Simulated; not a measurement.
Species: Cm2+. Configuration: [Rn] 5f8 (the NIST ground configuration). Method: scalar-relativistic Kohn-Sham, PBE, spin-unpolarised, spherical densities, finite nucleus; Fermi nuclear charge, rms radius 5.8153 fm; computed with a radial shooting solver on a logarithmic mesh with Libxc functionals.

Normalised radial functions P(r) = r R(r), r in bohr:

| r | 4f | 5d | 6s |
|---|---|---|---|
| 0.0008136 | 0.0000 | 0.0000 | 0.0679 |
| 0.001094 | 0.0000 | 0.0000 | 0.0811 |
| 0.001459 | 0.0000 | 0.0001 | 0.0952 |
| 0.001961 | 0.0000 | 0.0002 | 0.1102 |
| 0.002637 | 0.0000 | 0.0004 | 0.1244 |
| 0.003545 | 0.0000 | 0.0009 | 0.1352 |
| 0.004729 | 0.0000 | 0.0020 | 0.1390 |
| 0.006358 | 0.0001 | 0.0042 | 0.1307 |
| 0.008548 | 0.0003 | 0.0090 | 0.1038 |
| 0.0114 | 0.0008 | 0.0185 | 0.0544 |
| 0.01533 | 0.0022 | 0.0378 | -0.0212 |
| 0.02061 | 0.0062 | 0.0744 | -0.1115 |
| 0.02749 | 0.0164 | 0.1363 | -0.1859 |
| 0.03695 | 0.0424 | 0.2362 | -0.2010 |
| 0.04968 | 0.1035 | 0.3682 | -0.1071 |
| 0.0668 | 0.2338 | 0.4910 | 0.0890 |
| 0.08909 | 0.4702 | 0.5096 | 0.2652 |
| 0.1198 | 0.8540 | 0.3031 | 0.2369 |
| 0.161 | 1.3335 | -0.1574 | -0.0744 |
| 0.2148 | 1.7272 | -0.6248 | -0.3787 |
| 0.2888 | 1.8204 | -0.6833 | -0.2484 |
| 0.3883 | 1.4879 | -0.0760 | 0.3035 |
| 0.5178 | 0.9176 | 0.8013 | 0.5741 |
| 0.6962 | 0.3912 | 1.2965 | 0.0805 |
| 0.9361 | 0.1067 | 1.0919 | -0.7251 |
| 1.258 | 0.0168 | 0.5726 | -1.0404 |
| 1.679 | 0.0014 | 0.1969 | -0.7712 |
| 2.257 | 0.0000 | 0.0394 | -0.3421 |
| 3.034 | 0.0000 | 0.0042 | -0.0894 |
| 4.047 | 0.0000 | 0.0002 | -0.0133 |
| 5.441 | 0.0000 | 0.0000 | -0.0008 |

4f: eigenvalue -478.99 eV, 0 radial nodes, <r> = 0.327 bohr, 90 % of the charge inside 0.505 bohr. 5d: eigenvalue -130.09 eV, 2 radial nodes at r = 0.147, 0.398 bohr, <r> = 0.806 bohr, 90 % of the charge inside 1.17 bohr. 6s: eigenvalue -66.381 eV, 5 radial nodes at r = 0.0142, 0.0591, 0.152, 0.333, 0.717 bohr, <r> = 1.36 bohr, 90 % of the charge inside 1.93 bohr.

Timing: the run behind this took 0.13 s (wall time) on one thread (processor not recorded).
